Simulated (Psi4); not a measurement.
C$_{4}$H$_{14}$B$_{2}$, singlet, geometry from GFN2-xTB, atoms displaced at random by about 0.03 Å a coordinate; R2SCAN/STO-3G, gradient (Psi4 1.11).

The Psi4 input:
```
memory 2 GB

molecule {
0 1
B     0.93077483   -0.02620664   -0.02952216
B    -0.93421733    0.02386784   -0.04402238
H     0.03337526    0.96085938   -0.01778414
C     1.76643276    0.03125093    1.33295571
H     2.40440341   -0.87648475    1.47188214
H     1.19354926   -0.01617165    2.28349194
H     2.39395738    0.91063860    1.40951158
C     1.76099853   -0.03035474   -1.31157181
H     2.42633543   -0.90983262   -1.45049162
H     2.37778151    0.82455617   -1.45512228
H     1.18520322   -0.03634326   -2.27646428
H     0.02889016   -0.99208009   -0.02603720
C    -1.78558569    0.03325301    1.39590344
H    -2.45098587   -0.79889491    1.40579277
H    -2.35471924    0.88671006    1.42062008
H    -1.14863477    0.07979500    2.25706910
C    -1.77948042    0.02832343   -1.38528127
H    -2.45382107   -0.90125995   -1.39219869
H    -1.09746051    0.00504737   -2.23769881
H    -2.39037754    0.92722030   -1.38000746
symmetry c1
no_reorient
no_com
}

set {
  basis sto-3g
}

gradient('r2scan')
print_variables()
```

Output, abridged:

```
gradient() will perform analytic gradient computation.

   => Loading Basis Set <=

    Name: STO-3G
    Role: ORBITAL
    Keyword: BASIS

         ---------------------------------------------------------
                                   SCF
               by Justin Turney, Rob Parrish, Andy Simmonett
                          and Daniel G. A. Smith
                              RKS Reference
         ---------------------------------------------------------

  ==> Geometry <==

    Molecular point group: c1
    Full point group: C1

    Geometry (in Angstrom), charge = 0, multiplicity = 1:

       Center              X                  Y                   Z               Mass
    ------------   -----------------  -----------------  -----------------  -----------------
         B            0.930774830000    -0.026206640000    -0.029522160000    11.009305360000
         B           -0.934217330000     0.023867840000    -0.044022380000    11.009305360000
         H            0.033375260000     0.960859380000    -0.017784140000     1.007825032230
         C            1.766432760000     0.031250930000     1.332955710000    12.000000000000
         H            2.404403410000    -0.876484750000     1.471882140000     1.007825032230
         H            1.193549260000    -0.016171650000     2.283491940000     1.007825032230
         H            2.393957380000     0.910638600000     1.409511580000     1.007825032230
         C            1.760998530000    -0.030354740000    -1.311571810000    12.000000000000
         H            2.426335430000    -0.909832620000    -1.450491620000     1.007825032230
         H            2.377781510000     0.824556170000    -1.455122280000     1.007825032230
         H            1.185203220000    -0.036343260000    -2.276464280000     1.007825032230
         H            0.028890160000    -0.992080090000    -0.026037200000     1.007825032230
         C           -1.785585690000     0.033253010000     1.395903440000    12.000000000000
         H           -2.450985870000    -0.798894910000     1.405792770000     1.007825032230
         H           -2.354719240000     0.886710060000     1.420620080000     1.007825032230
         H           -1.148634770000     0.079795000000     2.257069100000     1.007825032230
         C           -1.779480420000     0.028323430000    -1.385281270000    12.000000000000
         H           -2.453821070000    -0.901259950000    -1.392198690000     1.007825032230
         H           -1.097460510000     0.005047370000    -2.237698810000     1.007825032230
         H           -2.390377540000     0.927220300000    -1.380007460000     1.007825032230

  Running in c1 symmetry.

  Rotational constants: A =      0.12616  B =      0.07317  C =      0.04850 [cm^-1]
  Rotational constants: A =   3782.23141  B =   2193.65634  C =   1453.87335 [MHz]
  Nuclear repulsion =  222.526214247788516

  Charge       = 0
  Multiplicity = 1
  Electrons    = 48
  Nalpha       = 24
  Nbeta        = 24

  ==> Algorithm <==

  SCF Algorithm Type is DF.
  DIIS enabled.
  MOM disabled.
  Fractional occupation disabled.
  Guess Type is SAD.
  Energy threshold   = 1.00e-08
  Density threshold  = 1.00e-08
  Integral threshold = 1.00e-12

  ==> Primary Basis <==

  Basis Set: STO-3G
    Blend: STO-3G
    Number of shells: 32
    Number of basis functions: 44
    Number of Cartesian functions: 44
    Spherical Harmonics?: true
    Max angular momentum: 1

  ==> DFT Potential <==

   => LibXC <=

    Version 7.1.2
    S. Lehtola, C. Steigemann, M. J. T. Oliveira, and M. A. L. Marques,  SoftwareX 7, 1–5 (2018) (10.1016/j.softx.2017.11.002)

   => Composite Functional: R2SCAN <=

    r2SCAN Meta-GGA XC Functional  (0.1021/acs.jpclett.0c02405)
    J. W. Furness, A. D. Kaplan, J. Ning, J. P. Perdew, J. Sun  J. Phys. Chem. Lett.  11, 8208–8215, 2020

    Deriv               =              1
    GGA                 =           TRUE
    Meta                =           TRUE

[...]
  @DF-RKS Final Energy:  -207.91535749934070
    Total Energy =                       -207.9153574993407005
[...]

  Nuclear repulsion =  222.526214247788516

  ==> Basis Set <==

  Basis Set: STO-3G
    Blend: STO-3G
    Number of shells: 32
    Number of basis functions: 44
    Number of Cartesian functions: 44
    Spherical Harmonics?: true
    Max angular momentum: 1

  ==> DFJKGrad: Density-Fitted SCF Gradients <==

    Gradient:                    1
    J tasked:                  Yes
    K tasked:                   No
    wK tasked:                  No
    Integrals threads:           1
    Schwarz Cutoff:          1E-12
    Fitting Condition:       1E-10

   => Auxiliary Basis Set <=

  Basis Set: (STO-3G AUX)
    Blend: DEF2-UNIVERSAL-JKFIT
    Number of shells: 234
    Number of basis functions: 702
    Number of Cartesian functions: 814
    Spherical Harmonics?: true
    Max angular momentum: 4

  ==> DFT Potential <==

   => LibXC <=

    Version 7.1.2
    S. Lehtola, C. Steigemann, M. J. T. Oliveira, and M. A. L. Marques,  SoftwareX 7, 1–5 (2018) (10.1016/j.softx.2017.11.002)

   => Composite Functional: R2SCAN <=

    r2SCAN Meta-GGA XC Functional  (0.1021/acs.jpclett.0c02405)
    J. W. Furness, A. D. Kaplan, J. Ning, J. P. Perdew, J. Sun  J. Phys. Chem. Lett.  11, 8208–8215, 2020

    Deriv               =              1
    GGA                 =           TRUE
    Meta                =           TRUE

    Exchange Hybrid     =          FALSE
    MP2 Hybrid          =          FALSE

   => Exchange Functionals <=

    1.0000   XC_MGGA_X_R2SCAN

   => Correlation Functionals <=

    1.0000   XC_MGGA_C_R2SCAN

   => LibXC Density Thresholds  <==

    XC_MGGA_C_R2SCAN:  1.00E-15
    XC_MGGA_X_R2SCAN:  1.00E-11

   => Molecular Quadrature <=

    Radial Scheme          =       TREUTLER
    Pruning Scheme         =           NONE
    Nuclear Scheme         =       TREUTLER

    Blocking Scheme        =         OCTREE
    BS radius alpha        =              1
    Pruning alpha          =              1
    Radial Points          =             75
    Spherical Points       =            302
    Total Points           =         419185
    Total Blocks           =           3141
    Max Points             =            256
    Max Functions          =             42
    Weights Tolerance      =       1.00E-15

  -Total Gradient:
     Atom            X                  Y                   Z
    ------   -----------------  -----------------  -----------------
       1       -0.002467655459    -0.000397355033    -0.035294329093
       2        0.019574905021     0.006753187295    -0.038762570179
       3        0.004816119987    -0.004170919973     0.001875643224
       4        0.013289688285     0.033501152894    -0.029062527118
       5       -0.000524867295    -0.013199610891     0.015284902710
       6        0.007076283249    -0.009062902105     0.012034256951
       7       -0.009576377368    -0.008514992018     0.004849355301
       8        0.006640496620     0.028511204462     0.074890189891
       9        0.004178523179    -0.005927901317    -0.013914836087
      10       -0.020908068466    -0.025496232114    -0.009685268103
      11        0.001942536792     0.001685518382    -0.018260489258
      12        0.007778481960    -0.002421161585    -0.001092919095
      13       -0.066181180422     0.024357846491     0.052358629747
      14        0.012650833415     0.022666216371    -0.006211250408
      15        0.040530053214    -0.056676751316     0.001649676730
      16       -0.010705970843     0.009272014245    -0.016417576661
      17       -0.004219896323     0.036601811524    -0.014958248912
      18       -0.018452041811    -0.030714437456     0.003635360717
      19        0.006689781394    -0.001397243943     0.010304948727
      20        0.007824053870    -0.005263531314     0.007034165840

  Variable Map:
  ----------------------------------------------------------------------------
[...]
  Array Variable Map:
  ----------------------------------------------------------------------------
[...]
[...]
```
